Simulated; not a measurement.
One change: `F[Si](Cl)(Cl)I` becomes `CO[Si](F)(Cl)Cl`.

PBE0-D4/def2-TZVP geometries, multiplicity 1. Each molecule was computed in one conformer, which needn't be the lowest.

Elements past krypton have def2 core potentials.

```csv
property,`F[Si](Cl)(Cl)I`
HOMO energy (PBE0/def2-TZVPP) / eV,-8.32
size of the dipole moment (ωB97M-V/def2-TZVPP) / D,0.77
HOMO–LUMO gap (B3LYP/def2-TZVPP) / eV,6.57
LUMO energy (ωB97M-V/def2-TZVPP) / eV,0.72
LUMO energy (B3LYP/def2-TZVPP) / eV,-1.48
HOMO energy (PBE/def2-TZVPP) / eV,-7.13
```

What does the change do to each property? (An estimate is asked.)

The calculation gave: 
```csv
property,`CO[Si](F)(Cl)Cl`,shift
HOMO energy (PBE0/def2-TZVPP) / eV,-9.21,-0.89
size of the dipole moment (ωB97M-V/def2-TZVPP) / D,2.02,1.25
HOMO–LUMO gap (B3LYP/def2-TZVPP) / eV,9.18,2.61
LUMO energy (ωB97M-V/def2-TZVPP) / eV,2.46,1.74
LUMO energy (B3LYP/def2-TZVPP) / eV,0.23,1.71
HOMO energy (PBE/def2-TZVPP) / eV,-7.59,-0.46
```

With PBE0 the HOMO falls by 0.89 eV and the LUMO rises by 1.76 eV, so the gap widens by about 2.65 eV. PBE moves the HOMO by -0.46 eV and ωB97M-V by -1.14 eV. The zero-point energy changes by 110.3 kJ/mol with +12 modes. Dipoles are sizes alone; their direction can turn.

B3LYP here is the variant with VWN-RPA as its local correlation; programs differ in this.

Spin–orbit coupling is left out; it splits and shifts lone-pair levels of the heavy atoms by tenths of an eV.

Positive LUMOs are unbound, so they and the gaps depend on the basis.

Wall-clock times of runs on species here (5 to 9 atoms): PBE0-D4/def2-TZVPP single point (2 runs), 2.4 to 3.1 s each; B97M-V/def2-TZVPP single point (2 runs), 4.8 to 5.5 s each; wB97M-V/def2-TZVPP single point (2 runs), 7 to 9.5 s each; PBE0-D4/def2-TZVP relaxation (2 runs), 23 s each; PBE0-D4/def2-TZVP vibrational analysis (2 runs), 89 s to 1.7 min each. They ran on 4 threads of Intel Xeon at 2.8 GHz (where recorded). Some hosts were shared, and the program was a development build.
